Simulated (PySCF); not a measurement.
C₂H₁₀Al₂O₂, singlet, geometry from GFN2-xTB (such geometries of metal compounds can be far from the true shape); MP2/STO-3G (PySCF).

Here is a job for PySCF.
```python
from pyscf import gto, scf, mp

mol = gto.Mole()
mol.atom = '''
    Al    1.35190151   -0.25392784   -0.03063847
    Al   -1.35190151    0.25392784    0.03063847
    O     0.22572182    1.19536812    0.05275813
    C     0.48928968    2.57965935    0.20967542
    H     1.43332411    2.71371721    0.74141478
    H     0.55802806    3.06333856   -0.76596406
    H    -0.31761012    3.04259541    0.78109662
    H     2.08651786   -0.40790565    1.31800846
    H     2.03257327   -0.36578378   -1.41136041
    O    -0.22572182   -1.19536812   -0.05275813
    C    -0.48928968   -2.57965935   -0.20967542
    H    -1.43332411   -2.71371721   -0.74141478
    H     0.31761012   -3.04259541   -0.78109662
    H    -0.55802806   -3.06333856    0.76596406
    H    -2.03257327    0.36578378    1.41136041
    H    -2.08651786    0.40790565   -1.31800846
'''
mol.basis = 'sto-3g'
mol.verbose = 4
mol.build()

mf = scf.RHF(mol)
mf.kernel()

pt = mp.MP2(mf, frozen=14)
pt.kernel()
print('E(MP2) = %.10f' % pt.e_tot)
```

What the program printed (banner, timings and long lists left out):

```
PySCF version 2.14.0

[INPUT] verbose = 4
[INPUT] num. atoms = 16
[INPUT] num. electrons = 64
[INPUT] charge = 0
[INPUT] spin (= nelec alpha-beta = 2S) = 0
[INPUT] symmetry False subgroup None
[INPUT] Mole.unit = angstrom
[INPUT] Symbol           X                Y                Z      unit          X                Y                Z       unit  Magmom
[INPUT]  1 Al     1.351901510000  -0.253927840000  -0.030638470000 AA    2.554723601286  -0.479854073002  -0.057898317176 Bohr   0.0
[INPUT]  2 Al    -1.351901510000   0.253927840000   0.030638470000 AA   -2.554723601286   0.479854073002   0.057898317176 Bohr   0.0
[INPUT]  3 O      0.225721820000   1.195368120000   0.052758130000 AA    0.426552420138   2.258918364836   0.099698416544 Bohr   0.0
[INPUT]  4 C      0.489289680000   2.579659350000   0.209675420000 AA    0.924623490776   4.874849666174   0.396229118853 Bohr   0.0
[INPUT]  5 H      1.433324110000   2.713717210000   0.741414780000 AA    2.708590015636   5.128182306419   1.401070878905 Bohr   0.0
[INPUT]  6 H      0.558028060000   3.063338560000  -0.765964060000 AA    1.054520203222   5.788870905220  -1.447462294660 Bohr   0.0
[INPUT]  7 H     -0.317610120000   3.042595410000   0.781096620000 AA   -0.600196141190   5.749672032759   1.476058688623 Bohr   0.0
[INPUT]  8 H      2.086517860000  -0.407905650000   1.318008460000 AA    3.942947309414  -0.770829963163   2.490675019260 Bohr   0.0
[INPUT]  9 H      2.032573270000  -0.365783780000  -1.411360410000 AA    3.841006808412  -0.691231165008  -2.667084637954 Bohr   0.0
[INPUT] 10 O     -0.225721820000  -1.195368120000  -0.052758130000 AA   -0.426552420138  -2.258918364836  -0.099698416544 Bohr   0.0
[INPUT] 11 C     -0.489289680000  -2.579659350000  -0.209675420000 AA   -0.924623490776  -4.874849666174  -0.396229118853 Bohr   0.0
[INPUT] 12 H     -1.433324110000  -2.713717210000  -0.741414780000 AA   -2.708590015636  -5.128182306419  -1.401070878905 Bohr   0.0
[INPUT] 13 H      0.317610120000  -3.042595410000  -0.781096620000 AA    0.600196141190  -5.749672032759  -1.476058688623 Bohr   0.0
[INPUT] 14 H     -0.558028060000  -3.063338560000   0.765964060000 AA   -1.054520203222  -5.788870905220   1.447462294660 Bohr   0.0
[INPUT] 15 H     -2.032573270000   0.365783780000   1.411360410000 AA   -3.841006808412   0.691231165008   2.667084637954 Bohr   0.0
[INPUT] 16 H     -2.086517860000   0.407905650000  -1.318008460000 AA   -3.942947309414   0.770829963163  -2.490675019260 Bohr   0.0

nuclear repulsion = 388.48749239017
number of shells = 32
number of NR pGTOs = 144
number of NR cGTOs = 48
basis = sto-3g
ecp = {}

******** <class 'pyscf.scf.hf.RHF'> ********
method = RHF
initial guess = minao
damping factor = 0
level_shift factor = 0
DIIS = <class 'pyscf.scf.diis.CDIIS'>
diis_start_cycle = 1
diis_space = 8
diis_damp = 0
SCF conv_tol = 1e-09
SCF conv_tol_grad = None
SCF max_cycles = 50
direct_scf = True
direct_scf_tol = 1e-13
Set gradient conv threshold to 3.16228e-05
Initial guess from minao.
init E= -706.795123640602
  HOMO = -0.362209050128322  LUMO = 0.126765237997911  gap/eV = 13.30567
cycle= 1 E= -706.418999877004  delta_E= 0.376  |g|= 0.613  |ddm|= 4.37
  HOMO = -0.217373251780292  LUMO = 0.476624032966699  gap/eV = 18.88463
cycle= 2 E= -706.548126184441  delta_E= -0.129  |g|= 0.209  |ddm|= 1.05
  HOMO = -0.294330667539271  LUMO = 0.427455831107107  gap/eV = 19.64081
cycle= 3 E= -706.561549601682  delta_E= -0.0134  |g|= 0.0361  |ddm|= 0.281
  HOMO = -0.297776337876012  LUMO = 0.430765368966705  gap/eV = 19.82463
cycle= 4 E= -706.562288222568  delta_E= -0.000739  |g|= 0.00367  |ddm|= 0.0811
  HOMO = -0.298244154725821  LUMO = 0.429374276916137  gap/eV = 19.79951
cycle= 5 E= -706.562296581655  delta_E= -8.36e-06  |g|= 0.000702  |ddm|= 0.00817
  HOMO = -0.298314550337065  LUMO = 0.429461821456384  gap/eV = 19.80380
cycle= 6 E= -706.562296880302  delta_E= -2.99e-07  |g|= 9.25e-05  |ddm|= 0.00163
  HOMO = -0.298325066947228  LUMO = 0.429457516542758  gap/eV = 19.80397
cycle= 7 E= -706.562296885112  delta_E= -4.81e-09  |g|= 1.52e-05  |ddm|= 0.000206
  HOMO = -0.298324879422322  LUMO = 0.42945412003093  gap/eV = 19.80388
cycle= 8 E= -706.562296885254  delta_E= -1.41e-10  |g|= 2.05e-06  |ddm|= 3.73e-05
  HOMO = -0.298325190749956  LUMO = 0.429453913146579  gap/eV = 19.80388
Extra cycle  E= -706.562296885257  delta_E= -3.87e-12  |g|= 6.9e-07  |ddm|= 3.94e-06
converged SCF energy = -706.562296885257

******** <class 'pyscf.mp.mp2.RMP2'> ********
nocc = 18, nmo = 34
frozen orbitals 14
E(RMP2) = -706.799303170926  E_corr = -0.23700628566865
E(SCS-RMP2) = -706.821509619754  E_corr = -0.259212734496941
E_corr(same-spin) = -0.0290709326601216
E_corr(oppo-spin) = -0.207935353008528
E(MP2) = -706.7993031709
```
